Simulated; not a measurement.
One arrangement of a pair

The pair of K⁺ (SMILES [K+], atom 1) and CH2O2 (SMILES OC=O, atoms 2–6), both closed shells, in one local arrangement (a lower one may exist), relaxed at PBE0-D4/def2-TZVP:

```csv
atom,x (Å),y (Å),z (Å)
K1,-0.2896,0.0145,-3.2362
O2,0.4661,0.2969,1.4515
C3,-0.2313,-0.2507,0.4930
O4,-0.0928,-0.0249,-0.6905
H5,1.1180,0.9162,1.0859
H6,-0.9703,-0.9520,0.8964
```

Computed with an electronic-structure code (basis: def2-TZVPPD, with def2-QZVPPD for the basis limit); correlated methods freeze the cores. The outer core shell of Li, Na, Mg and K is correlated. The def2 sets are not built for correlating such inner shells, so the correlated values are less sure here. B3LYP uses VWN-RPA correlation. Extrapolation: Hartree–Fock as exp(−7.88 √X), correlation as X^−2.97. Interaction energies count from these two fragments, frozen as in the pair, with the counterpoise correction; negative means bound.

(1) What is the interaction energy by CCSD(T) at an estimated basis limit (MP2 extrapolated from triple and quadruple zeta, plus CCSD(T) − MP2 in triple zeta)? (Judge from chemistry; the value comes from the calculation.)

(2) Which atoms make the shortest contact between the fragments?

T1 diagnostic: at most 0.017.

## Answers

(1) By the calculation: -84.8 kJ/mol. Hartree–Fock alone gives -86.3 kJ/mol at the basis limit. It counts from the two fragments frozen as in the pair.

The same quantity by other methods in triple zeta, and each one's difference from that estimate:
| method | E_int (kJ/mol) | difference |
| --- | --- | --- |
| PBE-D4 | -84.0 | 0.8 |
| revPBE-D4 | -79.6 | 5.2 |
| BLYP-D4 | -83.9 | 0.8 |
| r2SCAN-D4 | -84.6 | 0.1 |
| B97M-V | -85.0 | -0.2 |
| PBE0-D4 | -86.0 | -1.3 |
| B3LYP-D4 | -87.0 | -2.2 |
| HSE06-D4 | -86.0 | -1.2 |
| wB97X-V | -86.0 | -1.3 |
| wB97M-V | -85.9 | -1.1 |
| B2PLYP | -82.8 | 1.9 |
| HF | -85.4 | -0.7 |
| MP2 | -79.8 | 4.9 |
| CCSD | -81.1 | 3.6 |
| CCSD(T) | -80.3 | 4.5 |
Differences are method less estimate.

(2) K1 and O4, 2.55 Å apart.

Energy to bend the free fragments (PBE0-D4 minima) into their shapes in the pair, CCSD(T)/def2-TZVPPD: CH2O2 3.5 kJ/mol. This must be added to the interaction energy to get the binding energy from relaxed fragments.

Basis-set superposition shift (counterpoise-corrected less uncorrected): CCSD(T) 4.8; MP2 4.4; HF 0.4; PBE0-D4 0.9; wB97M-V 0.7 kJ/mol.

For scale, one of the runs: CCSD(T)/def2-TZVPPD, 187 basis functions, launched by `dft run in.yaml --threads 2 --pin off --events-out ev --progress --plain --max-ram 5222MiB`. The run took 67 s on 2 CPU threads (shared host), with 2.1 GiB of host memory at its peak.
